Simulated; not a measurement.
Born–Oppenheimer molecular dynamics of C2H6SSi (10 atoms, charge 0, multiplicity 1). It starts at the highest image of a converged band. Of that band: Neighbouring images differ by up to 1.7 eV, so the band resolves the path poorly. A vibrational analysis at the climbing image gives one clearly imaginary mode, 743i cm⁻¹: a first-order saddle point.

Theory: RKS PBE0/def2-SVP.

```json
{
  "ensemble": "NVE (velocity Verlet)",
  "time step": "0.5 fs",
  "steps asked": "200",
  "starting velocities drawn for": "100 K",
  "seed": "9188"
}
```

Frames 2.5 fs apart, positions in Å, forces in eV/Å.

Velocities at 70.0 fs (Å/ps):

```
Si 0.38 4.36 0.40
C 0.84 -8.10 -15.74
C -12.11 9.62 -0.96
S 0.42 -2.89 1.83
H -30.32 5.59 11.94
H 5.76 -16.57 4.38
H 10.76 -11.93 5.60
H 98.35 -2.42 139.75
H -17.59 15.41 -60.20
H 43.13 -37.56 28.05
```

```xyz
10
Properties=species:S:1:pos:R:3:forces:R:3 time_fs=70.0 energy_less_start_eV=-2.344 T=2357
Si -0.899 1.127 0.351 -0.09 0.09 -0.11
C 0.102 -0.026 -0.723 1.77 -0.62 -2.05
C 1.262 -0.682 -0.139 0.72 -0.08 3.59
S -0.143 -1.874 -0.143 0.47 2.03 -0.95
H -0.680 2.588 0.107 0.19 -0.04 -0.08
H -0.696 0.866 1.816 0.02 -0.13 -0.25
H -2.215 0.775 -0.154 -1.01 0.11 0.16
H 0.423 0.246 -1.808 -1.67 -0.70 1.20
H 2.225 -1.024 -0.553 -0.49 0.27 -0.79
H 1.465 -0.245 0.892 0.08 -0.93 -0.73
10
Properties=species:S:1:pos:R:3:forces:R:3 time_fs=72.5 energy_less_start_eV=-1.411 T=1470
Si -0.898 1.138 0.352 -0.10 -0.79 -0.36
C 0.106 -0.049 -0.760 -2.65 -1.28 6.17
C 1.236 -0.659 -0.132 3.02 -1.91 3.93
S -0.142 -1.879 -0.140 0.50 1.99 -1.40
H -0.749 2.603 0.134 0.31 0.09 -0.12
H -0.681 0.822 1.817 0.03 0.01 -0.44
H -2.220 0.749 -0.135 -0.88 0.16 0.24
H 0.640 0.241 -1.514 1.39 1.72 -7.02
H 2.158 -0.974 -0.717 -1.12 0.43 0.27
H 1.569 -0.363 0.931 -0.50 -0.42 -1.29
10
Properties=species:S:1:pos:R:3:forces:R:3 time_fs=75.0 energy_less_start_eV=-1.222 T=1277
Si -0.898 1.147 0.352 -0.93 -1.33 -0.89
C 0.102 -0.074 -0.774 0.63 2.16 0.99
C 1.224 -0.646 -0.106 3.17 -3.12 1.42
S -0.140 -1.881 -0.139 0.46 1.86 -1.57
H -0.800 2.621 0.154 0.38 0.02 -0.12
H -0.664 0.778 1.793 0.07 0.10 -0.26
H -2.274 0.733 -0.101 -0.08 0.38 0.45
H 0.876 0.302 -1.535 -2.96 -0.44 -1.28
H 2.030 -0.903 -0.866 -0.39 -0.07 1.27
H 1.646 -0.505 0.902 -0.34 0.45 0.00
10
Properties=species:S:1:pos:R:3:forces:R:3 time_fs=77.5 energy_less_start_eV=-0.539 T=624
Si -0.899 1.153 0.350 -1.58 -1.44 -1.35
C 0.099 -0.091 -0.781 1.64 3.30 0.08
C 1.227 -0.648 -0.073 1.56 -3.01 -1.17
S -0.136 -1.879 -0.141 0.32 1.79 -1.59
H -0.828 2.641 0.167 0.42 -0.17 -0.11
H -0.643 0.739 1.755 0.16 0.11 0.10
H -2.334 0.740 -0.040 0.51 0.51 0.48
H 0.962 0.349 -1.661 -4.32 -1.21 0.82
H 1.884 -0.837 -0.943 1.12 -0.80 1.38
H 1.706 -0.623 0.874 0.19 0.92 1.36
10
Properties=species:S:1:pos:R:3:forces:R:3 time_fs=80.0 energy_less_start_eV=-1.004 T=1071
Si -0.904 1.156 0.346 -1.51 -1.37 -1.30
C 0.104 -0.091 -0.787 1.11 2.98 0.69
C 1.238 -0.665 -0.044 0.62 -2.23 -0.45
S -0.132 -1.874 -0.145 0.15 1.69 -1.46
H -0.830 2.650 0.173 0.43 -0.26 -0.11
H -0.612 0.708 1.722 0.21 0.13 0.30
H -2.367 0.775 0.048 0.55 0.42 0.28
H 0.798 0.326 -1.743 -3.38 -1.36 1.36
H 1.803 -0.816 -0.943 2.23 -1.05 0.50
H 1.770 -0.687 0.913 -0.41 1.03 0.17
10
Properties=species:S:1:pos:R:3:forces:R:3 time_fs=82.5 energy_less_start_eV=-1.980 T=2011
Si -0.912 1.157 0.338 -0.69 -1.30 -0.61
C 0.114 -0.077 -0.788 -0.87 0.87 4.38
C 1.253 -0.693 -0.019 0.54 -1.29 -1.07
S -0.128 -1.865 -0.153 -0.02 1.58 -1.12
H -0.807 2.646 0.172 0.40 -0.18 -0.13
H -0.570 0.684 1.705 0.15 0.24 0.18
H -2.369 0.835 0.152 0.08 0.18 -0.03
H 0.444 0.227 -1.759 -0.31 -0.37 -1.30
H 1.847 -0.855 -0.909 1.73 -0.75 0.49
H 1.810 -0.690 0.964 -1.01 1.01 -0.81
10
Properties=species:S:1:pos:R:3:forces:R:3 time_fs=85.0 energy_less_start_eV=-2.415 T=2431
Si -0.921 1.154 0.330 0.34 -1.10 0.38
C 0.120 -0.058 -0.769 -0.95 -0.14 3.55
C 1.271 -0.727 0.001 0.83 -0.65 -3.43
S -0.124 -1.854 -0.163 -0.15 1.29 -0.40
H -0.760 2.631 0.164 0.35 -0.04 -0.17
H -0.518 0.676 1.698 0.01 0.39 -0.04
H -2.367 0.906 0.255 -0.49 -0.08 -0.28
H 0.056 0.099 -1.839 0.80 -0.31 -0.53
H 1.988 -0.938 -0.841 0.12 -0.22 1.17
H 1.793 -0.633 0.975 -0.85 0.86 -0.24
10
Properties=species:S:1:pos:R:3:forces:R:3 time_fs=87.5 energy_less_start_eV=-1.997 T=2030
Si -0.929 1.149 0.322 0.75 -0.66 1.15
C 0.122 -0.041 -0.734 -1.90 -1.12 -1.35
C 1.292 -0.765 0.004 0.71 -0.08 -3.80
S -0.120 -1.840 -0.173 -0.21 0.73 0.38
H -0.693 2.613 0.146 0.22 -0.01 -0.20
H -0.466 0.690 1.690 -0.14 0.44 -0.11
H -2.391 0.973 0.342 -0.39 -0.21 -0.42
H -0.276 -0.042 -1.940 2.47 0.10 3.11
H 2.140 -1.035 -0.709 -0.91 0.21 0.79
H 1.726 -0.525 0.973 -0.60 0.59 0.44
10
Properties=species:S:1:pos:R:3:forces:R:3 time_fs=90.0 energy_less_start_eV=-1.547 T=1595
Si -0.937 1.143 0.317 0.55 0.01 1.59
C 0.114 -0.028 -0.703 -1.96 -2.28 -2.72
C 1.317 -0.803 -0.011 -0.18 1.41 -1.18
S -0.117 -1.825 -0.183 -0.25 -0.01 1.01
H -0.613 2.594 0.116 0.01 -0.10 -0.21
H -0.422 0.730 1.677 -0.24 0.36 0.04
H -2.435 1.027 0.403 0.24 -0.25 -0.52
H -0.466 -0.176 -1.873 3.19 0.87 2.87
H 2.245 -1.121 -0.534 -0.65 0.28 -0.35
H 1.621 -0.385 0.987 -0.72 -0.30 -0.53
10
Properties=species:S:1:pos:R:3:forces:R:3 time_fs=92.5 energy_less_start_eV=-1.474 T=1520
Si -0.943 1.137 0.315 0.43 0.74 1.75
C 0.096 -0.027 -0.686 -0.54 -2.48 -1.34
C 1.340 -0.833 -0.031 -1.79 2.90 0.97
S -0.114 -1.810 -0.191 -0.26 -0.91 1.52
H -0.532 2.569 0.073 -0.23 -0.18 -0.19
H -0.392 0.791 1.665 -0.26 0.22 0.27
H -2.467 1.067 0.434 0.65 -0.28 -0.57
H -0.472 -0.260 -1.646 2.26 1.03 -0.16
H 2.312 -1.190 -0.377 -0.09 0.26 -1.06
H 1.476 -0.263 0.972 -0.18 -1.29 -1.21
10
Properties=species:S:1:pos:R:3:forces:R:3 time_fs=95.0 energy_less_start_eV=-0.570 T=659
Si -0.947 1.132 0.316 0.72 1.19 1.56
C 0.078 -0.037 -0.672 3.76 -0.50 5.47
C 1.355 -0.850 -0.048 -2.24 2.91 1.03
S -0.111 -1.796 -0.196 -0.36 -1.74 1.79
H -0.464 2.534 0.019 -0.40 -0.13 -0.15
H -0.377 0.865 1.670 -0.25 0.07 0.35
H -2.462 1.091 0.432 0.51 -0.30 -0.51
H -0.367 -0.297 -1.468 -1.99 -0.75 -8.22
H 2.367 -1.242 -0.279 -0.58 0.61 -1.05
H 1.323 -0.214 0.892 0.84 -1.35 -0.26
10
Properties=species:S:1:pos:R:3:forces:R:3 time_fs=97.5 energy_less_start_eV=-0.998 T=1060
Si -0.951 1.130 0.321 1.37 1.35 1.27
C 0.073 -0.053 -0.640 0.30 -2.53 -3.42
C 1.360 -0.853 -0.060 -1.95 1.68 -0.10
S -0.110 -1.786 -0.198 -0.64 -2.41 1.60
H -0.420 2.491 -0.044 -0.48 0.04 -0.12
H -0.377 0.944 1.694 -0.29 -0.05 0.19
H -2.429 1.096 0.399 -0.12 -0.33 -0.41
H -0.321 -0.344 -1.659 1.27 1.65 0.01
H 2.389 -1.258 -0.244 -0.90 0.87 -0.98
H 1.218 -0.239 0.804 1.45 -0.27 1.95
```

Of the whole run (100 fs, mean temperature of the second half 1428 K): The conserved energy stayed within 1.2 meV per atom of its start (net change 0.17 meV per atom), so the integration is sound. The system heated up, since it started high on the potential surface and ran downhill. A run of 0.1 ps of so small a system gives no equilibrium averages. The orbitals stay closed-shell, which can raise the energy where a bond breaks towards radicals; this wasn't checked here.

The run took 5.6 min on 2 threads of Intel(R) Xeon(R) Platinum 8375C CPU @ 2.90GHz (Ice Lake), on a shared host, peak memory 0.21 GiB.
